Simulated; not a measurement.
Reactions of `[CH3][Al]([CH3])[SeH]`.

Computed with an electronic-structure code on PBE0-D4/def2-TZVP structures; ΔE is electronic, products minus reactants. CCSD(T)/CBS is the MP2 limit (def2-TZVPP, def2-QZVPP) plus CCSD(T) − MP2 in def2-TZVPP, frozen cores. This one scheme is used for every species. def2 core potentials past Kr. For Ga, Ge, Se, Sn, Ti outer-core shells are correlated without core-valence functions, which leaves a few kJ/mol of doubt a bond. Scalar relativity is left out up to krypton. One conformer a species, not always the lowest. Close contacts that the SMILES don't draw, and that count in the energies: Cl···Al 2.50 Å in `[CH3][Al]([CH3])[CH2]Cl`; Cl···Al 2.55 Å in `[CH3][Al]([CH3])[O]BCl`.

| reaction | CCSD(T)/CBS(def2) (kcal/mol) |
| --- | --- |
| `[CH3][Al]([CH3])[SeH]` + `O=C/C=C\O` → `[CH3][Al-]1([CH3])[O]C=CC=[O+]1` + H₂Se | -29.7 |
| `[CH3][Al]([CH3])[SeH]` + `C=NC[SiH2]C` → `C=[N][Al]([CH3])[SeH]` + `CC[SiH2]C` | ? |
| `[CH3][Al]([CH3])[SeH]` + `C[O][GeH2][Cl]` → `C[O][GeH2][SeH]` + `[CH3][Al]([CH3])[Cl]` | -9.1 |
| `[CH3][Al]([CH3])[SeH]` + `[OH][Ti-]1([F])([F])[O]C=CC=[O+]1` → `[CH3][Al-]1([CH3])[O]C=CC=[O+]1` + `[OH][Ti]([F])([F])[SeH]` | ? |
| `[CH3][Al]([CH3])[SeH]` + `C#C` → `C#C[SeH]` + `[CH3][AlH][CH3]` | 43.5 |
| `[CH3][Al]([CH3])[SeH]` + `[CH3][SnH2][CH2]Cl` → `[CH3][Al]([CH3])[CH2]Cl` + `[CH3][SnH2][SeH]` | ? |
| `[CH3][Al]([CH3])[SeH]` + `[NH2][GaH][BH][SiH3]` → `[CH3][Al]([CH3])[BH][SiH3]` + `[NH2][GaH][SeH]` | 10.4 |
| `[CH3][Al]([CH3])[SeH]` + `OBCl` → `[CH3][Al]([CH3])[O]BCl` + H₂Se | -7.4 |
| `[CH3][Al]([CH3])[SeH]` + `N=C=O` → `[CH3][Al]([CH3])[N]=C=O` + H₂Se | -5.5 |
| `[CH3][Al]([CH3])[SeH]` + `C=NC(=N)O` → `C=[N][Al]([CH3])[SeH]` + `CC(=N)O` | -16.9 |

Fill in the missing values. (Best estimate.)

Computed: `[CH3][Al]([CH3])[SeH]` + `C=NC[SiH2]C` → `C=[N][Al]([CH3])[SeH]` + `CC[SiH2]C`: -18.5 kcal/mol; `[CH3][Al]([CH3])[SeH]` + `[OH][Ti-]1([F])([F])[O]C=CC=[O+]1` → `[CH3][Al-]1([CH3])[O]C=CC=[O+]1` + `[OH][Ti]([F])([F])[SeH]`: -13.1 kcal/mol; `[CH3][Al]([CH3])[SeH]` + `[CH3][SnH2][CH2]Cl` → `[CH3][Al]([CH3])[CH2]Cl` + `[CH3][SnH2][SeH]`: +4.4 kcal/mol.

Largest T1 diagnostic: 0.023, for `[OH][Ti-]1([F])([F])[O]C=CC=[O+]1`.

Wall-clock times of runs on species here (3 to 17 atoms): PBE0-D4/def2-TZVPP single point (27 runs), 0.4 to 8 s each on 2 to 4 threads, plus one NVIDIA H100 GPU for 3 of the runs; CCSD(T)/def2-QZVPP single point (4 runs), 7.5 s to 4.8 min each on 2 threads; PBE0-D4/def2-TZVP relaxation (27 runs), 2.4 s to 2.2 min each on 2 to 4 threads, plus one NVIDIA H100 GPU for 5 of the runs; PBE0-D4/def2-TZVP vibrational analysis (19 runs), 4.5 s to 3.2 min each on 2 to 4 threads, plus one NVIDIA H100 GPU for one of the runs. They ran on various AMD EPYC, Arm Neoverse and Intel Xeon processors (where recorded). Some hosts and some GPUs were shared, and the program was a development build.
